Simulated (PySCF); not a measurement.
cyclopentadiene (C₅H₆), singlet, at a GFN2-xTB geometry.

Here is a job for PySCF.
```python
from pyscf import gto, scf, dft, tdscf

mol = gto.Mole()
mol.atom = '''
    C    -0.956664    0.738825   -0.183556
    C     0.318299    1.146122   -0.145336
    C     1.208018   -0.028063    0.097600
    C     0.237635   -1.159037    0.190252
    C    -1.006775   -0.693213    0.024923
    H    -1.826114    1.351867   -0.341713
    H     0.690269    2.147128   -0.265002
    H     1.788762    0.085267    1.015655
    H     1.922687   -0.171487   -0.715795
    H     0.539001   -2.175685    0.364319
    H    -1.917683   -1.264895    0.039239
'''
mol.basis = '6-31g'
mol.charge = 0
mol.spin = 0
mol.verbose = 4
mol.build()

mf = dft.RKS(mol)
mf.xc = 'm062x'
mf.kernel()
td = mf.TDA()
td.nstates = 5
td.singlet = False
td.kernel()
td.analyze()
```

### Question
Give the dipole moment at the level M062X/6-31G, TDA triplets (PySCF).

### Answer
0.53 D

### Question
What is the computed HOMO-LUMO gap (M062X/6-31G, TDA triplets)?

### Answer
8.09 eV

### Question
Give the lowest excitation energy found at the level M062X/6-31G, TDA triplets.

### Answer
3.61 eV

### Question
Give the excitation energies found at the level M062X/6-31G, TDA triplets.

### Answer
3.61, 5.67, 7.34, 7.83, 8.03 eV

### Question
Predict the total energy from M062X/6-31G, TDA triplets.

### Answer
-193.9624 Eh
